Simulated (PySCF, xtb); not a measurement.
C₄F₈O, SMILES FC1(F)C(F)(F)C(F)(OC1(F)F)F.

GFN2-xTB (xtb) at its own geometry gives an orbital gap of 11.02 eV and a dipole moment of 0.04 D.

Coordinates come from a ωB97X-D3(BJ)/def2-SVP optimisation. One conformer was computed; it need not be the lowest.

What does PySCF with M06-2X/def2-SVP give? (An estimate is asked for; the answer gives what the named calculation found.)

gap 13.34 eV (levels -11.86 and 1.47 eV), dipole 0.43 D.
